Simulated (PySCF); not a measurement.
Species: C₆H₉FO₂.
Geometry (PBE0-D3(BJ)/def2-SVP, Å), atoms numbered from 1 in this order:
```xyz
18
C6H9FO2 angstrom
C      2.688    0.227    0.441
C      1.918   -0.020   -0.616
C      0.432    0.167   -0.631
F      0.095    0.825   -1.806
C     -0.313   -1.171   -0.636
O     -1.697   -1.001   -0.536
C     -2.031   -0.258    0.608
C     -1.360    1.095    0.559
O      0.045    0.943    0.442
H      3.767    0.064    0.407
H      2.253    0.615    1.366
H      2.335   -0.400   -1.554
H     -0.108   -1.703   -1.575
H      0.079   -1.773    0.208
H     -1.717   -0.798    1.525
H     -3.126   -0.152    0.627
H     -1.742    1.674   -0.299
H     -1.536    1.667    1.481
```

All values: PBE0/pcSseg-1 and wB97X-D/def2-SVPD (PySCF, non-relativistic), on one gas-phase PBE0-D3(BJ)/def2-SVP geometry that isn't relaxed in the solvent. The solvent is an IEF-PCM continuum (van der Waals radii × 1.2). Specific hydrogen bonds and non-electrostatic terms are outside this model.

Gas phase at PBE0/pcSseg-1: HOMO -7.32 eV, LUMO -0.23 eV, dipole 1.95 D.

**Question.** What does the continuum do to the energy, the frontier levels and the dipole at PBE0/pcSseg-1 in chloroform and dichloromethane?

**Answer.** 
```json
{"solvent": "chloroform", "ε": "4.711", "E(solvent) − E(gas) (kJ/mol)": "-18.67", "polarisation term (kJ/mol)": "-20.37", "distortion of the solute (kJ/mol)": "1.70", "HOMO (eV)": "-7.32", "LUMO (eV)": "-0.21", "dipole (D)": "2.32"}
{"solvent": "dichloromethane", "ε": "8.93", "E(solvent) − E(gas) (kJ/mol)": "-22.45", "polarisation term (kJ/mol)": "-24.96", "distortion of the solute (kJ/mol)": "2.51", "HOMO (eV)": "-7.32", "LUMO (eV)": "-0.22", "dipole (D)": "2.40"}
```

Polarisation term: ½ Σ q·V over the induced surface charges. Distortion: the rise of the solute's own energy as its density leaves the gas-phase optimum. From chloroform to dichloromethane the lowering changes by a factor 1.20, Onsager's factor (ε − 1)/(2ε + 1) by 1.18 and ε itself by 1.9.

**Question.** Which radius a makes the point-dipole formula ΔE = −[(ε − 1)/(2ε + 1)]·μ²/a³ give the value in dichloromethane, with the gas-phase dipole?

**Answer.** μ = 0.766 au and |ΔE| = 0.00855 Eh give a = 1.62 Å; the farthest nucleus lies 3.79 Å from the centroid of the nuclei, so such a sphere wouldn't even hold the nuclei. The formula assumes a rigid point dipole at the centre of a sphere.

**Question.** Give the dipole vector in the frame of the coordinates (D, pointing from negative to positive charge), gas and dichloromethane.

**Answer.** Gas (0.14, -0.70, 1.81), solvent (0.18, -0.92, 2.21). Its length changes by +23 % and its direction by 2°.

**Question.** Which ESP-fitted charges (PBE0/pcSseg-1) respond most in chloroform (means over atoms taken as equivalent)?

**Answer.** 
```json
{"atoms": "O6", "environment": "cyclic ether oxygen", "gas (e)": "-0.318", "solvent (e)": "-0.365", "change": "-0.047"}
{"atoms": "O9", "environment": "cyclic ether oxygen", "gas (e)": "-0.306", "solvent (e)": "-0.344", "change": "-0.038"}
{"atoms": "C5", "environment": "sp3 carbon bound to oxygen", "gas (e)": "-0.179", "solvent (e)": "-0.145", "change": "+0.034"}
{"atoms": "C3", "environment": "sp3 C–F carbon", "gas (e)": "+0.556", "solvent (e)": "+0.584", "change": "+0.028"}
{"atoms": "C2", "environment": "alkene CH carbon", "gas (e)": "-0.348", "solvent (e)": "-0.376", "change": "-0.028"}
{"atoms": "F4", "environment": "alkyl fluorine", "gas (e)": "-0.246", "solvent (e)": "-0.271", "change": "-0.025"}
{"atoms": "C8", "environment": "sp3 carbon bound to oxygen", "gas (e)": "-0.046", "solvent (e)": "-0.026", "change": "+0.020"}
{"atoms": "C7", "environment": "sp3 carbon bound to oxygen", "gas (e)": "+0.065", "solvent (e)": "+0.081", "change": "+0.016"}
```

Gas phase at wB97X-D/def2-SVPD: HOMO -9.34 eV, LUMO 1.48 eV, dipole 2.02 D.

**Question.** What does the continuum do to the energy, the frontier levels and the dipole at wB97X-D/def2-SVPD in chloroform?

**Answer.** 
```tsv
solvent	ε	E(solvent) − E(gas) (kJ/mol)	polarisation term (kJ/mol)	distortion of the solute (kJ/mol)	HOMO (eV)	LUMO (eV)	dipole (D)
chloroform	4.711	-18.81	-20.92	2.11	-9.34	1.51	2.47
```

**Question.** How does the static polarisability (wB97X-D/def2-SVPD, frozen core, with the continuum's full static response) change?

**Answer.** 
```
    medium  isotropic (au)  principal values (au)  ⟨r²⟩ of the electrons (bohr²)
       gas            77.8       66.1, 76.9, 90.3                         1088.4
chloroform            94.9      81.6, 95.5, 107.6                         1087.4
```

The isotropic value in chloroform is 1.22 times the gas-phase one; no cavity-field correction is applied. ⟨r²⟩ is taken about the centre of nuclear charge.

Hardware: an Arm Neoverse N1 with one thread, shared host. Cost: 59 s wall, 1.1 GiB resident at most. This is the whole shielding run at PBE0/pcSseg-1 in dichloromethane, SCF included.

Note: wB97X-D ran without an empirical dispersion term, which enters the total energy and its gradient alone.
